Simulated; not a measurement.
Problem. The mean radii <r> (bohr) of the occupied orbitals of an atom or ion are listed with their occupations. Method: scalar-relativistic Kohn-Sham, LDA (Slater exchange, Perdew-Wang correlation), spin-unpolarised, spherical densities, point nucleus; computed with a radial shooting solver on a logarithmic mesh with Libxc functionals.

| orbital | occ. | <r> |
|---|---|---|
| 1s | 2 | 0.01177 |
| 2s | 2 | 0.04941 |
| 2p | 6 | 0.04752 |
| 3s | 2 | 0.1279 |
| 3p | 6 | 0.1347 |
| 3d | 10 | 0.1231 |
| 4s | 2 | 0.2745 |
| 4p | 6 | 0.3005 |
| 4d | 10 | 0.3104 |
| 4f | 14 | 0.2996 |
| 5s | 2 | 0.5548 |
| 5p | 6 | 0.6319 |
| 5d | 10 | 0.7296 |
| 6s | 2 | 1.221 |
| 6p | 5 | 1.557 |
| 5f | 13 | 1.064 |
| 7s | 2 | 3.241 |

Name the element and its charge.

Solution. Z = 101, mendelevium, charge +1: Md+ in [Hg] 5f13 6p5 7s2. The 1s radius gives Z: for a bare nucleus <r> = (2 gamma + 1)/(2Z) with gamma = sqrt(1 - (Z/c)^2), 0.01164 bohr for Z = 101, and screening makes it slightly larger (0.01177 here). The occupations add up to 100, and the charge is Z minus that.

The run behind this took 0.27 s on one thread (processor not recorded).
